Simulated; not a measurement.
Species: neutral tennessine. Configuration: [Rn] 5f14 6d10 7s2 7p5 (a chosen configuration; the ground configuration is not known).

All-electron calculation, non-relativistic Kohn-Sham, LDA (Slater exchange, Perdew-Wang correlation), spin-polarised, spherical densities, point nucleus; open shells are filled with parallel spins first (spin-orbit coupling, left out, can overturn this in heavy ions); relativity is left out, which matters for an element this heavy. Program: a radial shooting solver on a logarithmic mesh with Libxc functionals.

Energy parts (eV):
total: -1235195.28
kinetic: 1234935.89
electron-nucleus: -2923666.57
Hartree: 470661.24
exchange-correlation: -17125.85

Orbitals (lengths in bohr, moments of r in powers of bohr):
| orbital | occ. | eigenvalue (eV) | <r^4> |
|---|---|---|---|
| 1s up | 1 | -165412.1 | 1.244e-07 |
| 1s down | 1 | -165412.0 | 1.244e-07 |
| 2s up | 1 | -30150.76 | 0.00001875 |
| 2s down | 1 | -30150.75 | 0.00001875 |
| 2p up | 3 | -29401.58 | 0.00001146 |
| 2p down | 3 | -29401.57 | 0.00001146 |
| 3s up | 1 | -8264.928 | 0.0005603 |
| 3s down | 1 | -8264.922 | 0.0005603 |
| 3p up | 3 | -7877.512 | 0.0004746 |
| 3p down | 3 | -7877.505 | 0.0004746 |
| 3d up | 5 | -7150.600 | 0.0002887 |
| 3d down | 5 | -7150.594 | 0.0002887 |
| 4s up | 1 | -2408.554 | 0.009176 |
| 4s down | 1 | -2408.544 | 0.009176 |
| 4p up | 3 | -2214.859 | 0.008996 |
| 4p down | 3 | -2214.849 | 0.008996 |
| 4d up | 5 | -1849.384 | 0.008334 |
| 4d down | 5 | -1849.375 | 0.008334 |
| 4f up | 7 | -1332.827 | 0.006435 |
| 4f down | 7 | -1332.818 | 0.006435 |
| 5s up | 1 | -630.4933 | 0.1228 |
| 5s down | 1 | -630.4766 | 0.1228 |
| 5p up | 3 | -543.4354 | 0.1352 |
| 5p down | 3 | -543.4179 | 0.1351 |
| 5d up | 5 | -383.7580 | 0.1679 |
| 5d down | 5 | -383.7388 | 0.1679 |
| 5f up | 7 | -175.0096 | 0.2732 |
| 5f down | 7 | -174.9864 | 0.2731 |
| 6s up | 1 | -123.2583 | 1.992 |
| 6s down | 1 | -123.2111 | 1.990 |
| 6p up | 3 | -91.7216 | 2.630 |
| 6p down | 3 | -91.6678 | 2.624 |
| 6d up | 5 | -39.5724 | 5.732 |
| 6d down | 5 | -39.4750 | 5.684 |
| 7s up | 1 | -13.7292 | 67.63 |
| 7s down | 1 | -13.3166 | 68.10 |
| 7p up | 3 | -6.7300 | 151.7 |
| 7p down | 2 | -6.3228 | 158.3 |

The highest occupied level is 7p down at -6.323 eV. The spin density at the nucleus is -0.3665 e/bohr^3 (1s -0.0299, 2s 0.0040, 3s 0.0050, 4s -0.0022, 5s -0.0091, 6s -0.0465, 7s -0.2877). The electron density at the nucleus is 1.164e+06 e/bohr^3. Spin moment in Bohr magnetons: 1. Virial ratio -V/T = 2.00021. Summed over all electrons, <r^2> = 107.2 bohr^2, which gives a Langevin (diamagnetic) susceptibility term of -84.9 x 10^-6 cm^3/mol. The density falls to 0.001 e/bohr^3 at r = 4.99 bohr.

The run behind this took 0.28 s on one thread of Intel Xeon Platinum 8375C. The host was shared with other jobs, which can slow a run.
